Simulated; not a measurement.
Geometry (Å), basis def2-SVP:
```xyz
3

Pb     0.00370    -0.00395     0.48272
Cl     1.30562     1.59908    -1.16128
Cl    -1.32347    -1.58001    -1.16715
```

Output of a run of the program:

```
WARN dft: RAYON_NUM_THREADS=1 ignored (pool sized by the plan → 1); use --threads N
Functional definition: PBE0
integrals: 0.02 GiB planned
663 factors; integrals over basis functions are off by at most 1.9e-4 eV
mean field: 0.34 GiB planned
mean field evaluation 1: about -30281.6143 eV, gradient 5.5e0 eV
mean field evaluation 2: about -30281.7107 eV, gradient 4.3e0 eV
mean field evaluation 4: about -30281.8089 eV, gradient 6.4e-1 eV
mean field evaluation 8: about -30281.8447 eV, gradient 2.5e-2 eV
mean field evaluation 16: about -30281.8448 eV, gradient 3.8e-5 eV
mean field -30281.84476747 eV, -1112.8372694330 hartree, gradient 3.7e-5 eV, S^2 0.752668; 0 other end points of the search recorded, 0 dependent functions left out
reference -30281.84479075 eV, -1112.8372702885 hartree; 29, 28 occupied and 33, 34 virtual orbitals, 663 factors
Total energy: -30281.84479075 eV, -1112.8372702885 hartree
```

Task: Write an input that produces this run.

Result: This is not unique; one that fits is 
Input:
```yaml
crystal:
  periodic: [false, false, false]
  atoms:
    - {symbol: Pb, position_ang: [0.00370110, -0.00395228, 0.48272304]}
    - {symbol: Cl, position_ang: [1.30562040, 1.59907514, -1.16127885]}
    - {symbol: Cl, position_ang: [-1.32347278, -1.58001119, -1.16714994]}
basis:
  gaussian:
    orbitals: def2-SVP
hamiltonian:
  xc: {name: PBE0}
total_charge: -1
magnetization: {spin_polarized: true, initial_magnetization: 1}
```
